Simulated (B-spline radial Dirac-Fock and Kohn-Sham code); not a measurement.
## How the binding energies of Bk⁸⁷⁺ add up

System: Bk⁸⁷⁺, configuration 1s2 2s2 2p6; nuclear rms radius 5.8153 fm (A = 247).

Input of the calculation (task.json; shells as n, l, electrons):

```json
{"items": [{
  "Z": 97,
  "q": 87,
  "cfg": [[1, 0, 2], [2, 0, 2], [2, 1, 6]],
  "A": 247,
  "rrms": 5.8153,
  "do": ["binding"]
}]}
```

Launch: `python xray_run.py task.json out`

Level of theory: Dirac-Fock ΔSCF + Breit + QED; a radial B-spline solver. No correlation. Energies are counted from the vacuum level.

All terms are in eV, carry their sign (relaxation lowers the binding energy) and add up to the binding energy; ⟨r⟩ is the mean radius of the orbital in the initial state.

```csv
subshell,−ε (Koopmans),relaxation,Breit,QED,binding energy,⟨r⟩ (bohr)
1s,142058.5,-29.89,-547.67,-312.13,141168.8,0.013
2s,34353.8,-3.41,-67.22,-55.75,34227.4,0.051
2p1/2,33607.1,-5.97,-115.41,-7.10,?,0.041
2p3/2,28443.6,-3.14,-54.12,-8.80,28377.5,0.052
```

Q: Which binding energy belongs in the row of 2p1/2?

A: 33478.6 eV, the sum of the terms in that row (to rounding).

For the deepest level, K (1s), the Breit terms make up -0.388 % of the binding energy, QED -0.221 % and orbital relaxation -0.021 %.

Spin-orbit splittings: 2p 5101.1 eV.

Going to the tabulated ground configuration of the next ion removes an electron from L3 (2p3/2), computed at 28377.5 eV. NIST lists 28380 ± 250 eV as the ionisation energy of this species (theoretical), +2.49 eV from the computed value, within the stated uncertainty.
